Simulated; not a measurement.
A set of 12 reactions (ligand exchange), with CCSD(T)/CBS values in kJ/mol:

```csv
reaction,ΔE
`BOC([SiH3])Br` + `CC[SeH]` → `B[Se]CC` + `OC([SiH3])Br`,28.6
`C=N[SiH](C)F` + `BO` → `BO[SiH](C)F` + `C=N`,-53.8
`C[NH][Ga]([F])[Cl]` + H₂S → `C[NH][Ga]([SH])[Cl]` + H–F,-12.9
`BOC(O)[SiH3]` + `C[NH][GeH3]` → `B[N](C)[GeH3]` + `OC(O)[SiH3]`,-20.3
`C[SiH](F)[InH2]` + `N[SiH2]N` → `N[SiH2][NH][InH2]` + `C[SiH2]F`,-52.6
`[CH3][Al]([Cl])[N]=C=O` + `C/N=C(\C)NC` → `CC1=[N+](C)[Al-]([CH3])([Cl])[N]1C` + `N=C=O`,-51.3
`C[SiH](O)[SeH]` + H–F → `O[SiH](F)[SeH]` + CH₄,-145.3
`C[N](C)[Sc]([F])[N](C)C` + `O[SiH3]` → `C[N](C)[Sc]([F])[O][SiH3]` + `CNC`,-102.9
`ClB(Cl)[Si](Cl)(Cl)Cl` + CH₃SH → `CSB(Cl)Cl` + `Cl[SiH](Cl)Cl`,-93.8
`[Cl][Zr]([Cl])([Cl])[SeH]` + `CC(C)N` → `CC(C)[NH][Zr]([Cl])([Cl])[Cl]` + H₂Se,12.8
`C=C(C)[SiH2][AlH2]` + `O[SiH2]O` → `O[SiH2][O][AlH2]` + `C=C(C)[SiH3]`,-162.7
`[CH3][GeH2][NH][SiH3]` + `C[SeH]` → `[CH3][GeH2][Se]C` + `N[SiH3]`,-46.1
```

Program: an electronic-structure code. Geometries: PBE0-D4/def2-TZVP. ΔE: electronic, gas phase. CCSD(T)/CBS adds triple-zeta CCSD(T) − MP2 to the extrapolated MP2 energy (def2 sets, frozen cores). This one scheme is used for every species. Functionals use def2-TZVPP. B3LYP here is the variant with VWN-RPA as its local correlation; programs differ in this. Elements past krypton have def2 core potentials. For Br, Ga, Ge, In, Sc, Se, Zr outer-core shells are correlated without core-valence functions, which leaves a few kJ/mol of doubt a bond. Scalar relativity is left out up to krypton. Each species was taken in one conformer, which may not be the lowest. Close contacts that the SMILES don't draw, and that count in the energies: In···N 2.39 Å in `N[SiH2][NH][InH2]`.

(1) Give the mean, mean absolute and largest difference (level minus CCSD(T)/CBS, kJ/mol) for: r2SCAN-D4, PBE0-D4, B3LYP-D4, ωB97X-V, ωB97M-V, B2PLYP, r2SCAN, B3LYP, SCS-MP2/def2-TZVPP, CCSD/def2-TZVPP, CCSD(T)/def2-TZVPP, HF/def2-QZVPP, HF/CBS(def2), CCSD/CBS(def2). (Estimate.)

The largest T1 diagnostic in the set is 0.018, for `N=C=O` (customary mark 0.02).

CCSD(T)/CBS is a level of theory with its own doubt, and the functionals carry their triple-zeta basis error, so these figures describe this set and don't rank the functionals.

Results:

(1) The program gave:
| level | mean | mean absolute | largest |
| --- | --- | --- | --- |
| r2SCAN-D4 | 1.2 | 4.9 | 13.7 |
| PBE0-D4 | 4.0 | 7.0 | 23.8 |
| B3LYP-D4 | 3.1 | 5.5 | 21.1 |
| ωB97X-V | 2.3 | 5.0 | 13.9 |
| ωB97M-V | 1.6 | 3.9 | 12.6 |
| B2PLYP | 2.1 | 6.3 | 14.1 |
| r2SCAN | 1.5 | 5.2 | 14.5 |
| B3LYP | 4.8 | 9.0 | 27.8 |
| SCS-MP2/def2-TZVPP | -0.6 | 4.6 | -12.6 |
| CCSD/def2-TZVPP | 1.1 | 4.2 | 10.5 |
| CCSD(T)/def2-TZVPP | 0.7 | 2.2 | 7.4 |
| HF/def2-QZVPP | 1.9 | 17.2 | 27.1 |
| HF/CBS(def2) | 1.9 | 17.4 | 27.5 |
| CCSD/CBS(def2) | 0.4 | 2.5 | -4.5 |

Wall times of runs on species here (2 to 21 atoms): PBE0-D4/def2-TZVPP single point (47 runs), 0.15 to 14 s each on 2 to 4 threads, plus one NVIDIA H100 GPU for 4 of the runs; wB97X-V/def2-TZVPP single point (47 runs), 0.4 to 22 s each on 2 to 4 threads, plus one NVIDIA H100 GPU for 4 of the runs; MP2/def2-QZVPP single point (36 runs), 4 to 65 s each on 2 to 4 threads, plus one NVIDIA H100 GPU for 6 of the runs; PBE0-D4/def2-TZVP vibrational analysis (43 runs), 1.2 s to 7.1 min each on 2 to 4 threads, plus one NVIDIA H100 GPU for 3 of the runs. They ran on various AMD EPYC, Arm Neoverse and Intel Xeon processors (where recorded). Some hosts and some GPUs were shared with other jobs. The program was a development build.
